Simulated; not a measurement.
A nudged elastic band was laid between two geometries of BCl2H2N + H2O (9 atoms, charge 0, multiplicity 1).

Method: RKS PBE-D4/def2-SVP.

| Property | Result |
| --- | --- |
| movable images | 5 |
| climbing image | yes |
| spring | 5.0 eV/Å² |
| optimiser | quadratic models (default) |
| start path | through a guess of the saddle point |
| force threshold | 0.03 eV/Å |
| iteration limit | 60 |
| end points | relaxed |

First end point:

```xyz
9
Properties=species:S:1:pos:R:3
B 0.068 -0.301 0.265
N 0.073 -0.343 1.671
H -0.745 -0.623 2.211
H 0.937 -0.259 2.208
Cl 1.561 -0.045 -0.639
Cl -1.463 -0.599 -0.597
O -0.684 2.507 0.625
H -1.448 2.142 0.140
H -0.559 1.837 1.325
```

Last end point:

```xyz
9
Properties=species:S:1:pos:R:3
B -0.317 0.529 0.237
N 0.014 0.137 1.786
H -0.864 0.000 2.309
H 0.560 -0.735 1.814
Cl 1.369 0.609 -0.576
Cl -1.303 -0.933 -0.396
O -1.012 1.745 0.342
H -1.268 2.073 -0.536
H 0.563 0.890 2.229
```

**Question.** What changes between the two ends?

**Answer.** Bonds broken: O7–H9. Bonds formed: B1–O7, N2–H9. BCl2H2N + H2O becomes BCl2H4NO.

**Question.** What energy profile does the band end with?

**Answer.** The forces met the threshold. The highest image is number 2 of 0 to 6, 0.221 eV above the first end and 1.115 eV above the last; the last end lies 0.894 eV below the first. A vibrational analysis at the climbing image gives one clearly imaginary mode, 938i cm⁻¹: a first-order saddle point. The orbitals stay closed-shell, which can raise the energy where a bond breaks towards radicals; this wasn't checked here.

```
image  path coordinate (Å)  energy (eV)  O7–H9 (Å)  B1–O7 (Å)  N2–H9 (Å)
    0                 0.00        0.000       0.98       2.93       2.30
    1                 0.70        0.088       0.98       2.10       2.17
    2                 1.40        0.221       1.16       1.61       1.42
    3                 2.12       -0.640       1.96       1.43       1.04
    4                 2.84       -0.856       2.27       1.41       1.03
    5                 3.56       -0.882       2.40       1.41       1.03
    6                 4.28       -0.894       2.60       1.40       1.03
```

**Question.** What is the geometry of the highest image?

**Answer.** 
```xyz
9
Properties=species:S:1:pos:R:3:forces:R:3
B -0.093 0.272 0.246 0.00 0.00 0.00
N -0.060 0.055 1.783 0.00 0.00 0.00
H -0.740 -0.626 2.138 0.00 0.00 0.00
H 0.868 -0.148 2.172 0.00 0.00 0.00
Cl 1.502 0.062 -0.593 0.00 0.00 0.00
Cl -1.545 -0.532 -0.551 0.00 0.00 0.00
O -0.425 1.833 0.425 0.00 0.00 0.00
H -1.329 2.003 0.087 0.00 0.00 0.00
H -0.435 1.398 1.501 0.00 0.00 0.00
```

**Question.** What are the harmonic wavenumbers there?

**Answer.** 938i, 220, 235, 262, 340, 350, 436, 570, 663, 708, 763, 865, 881, 1024, 1065, 1458, 1502, 1950, 3449, 3545, 3671 cm⁻¹.

Time of the run: 2.4 min on 2 threads of Arm Neoverse V1 (shared host), peak memory 0.14 GiB.
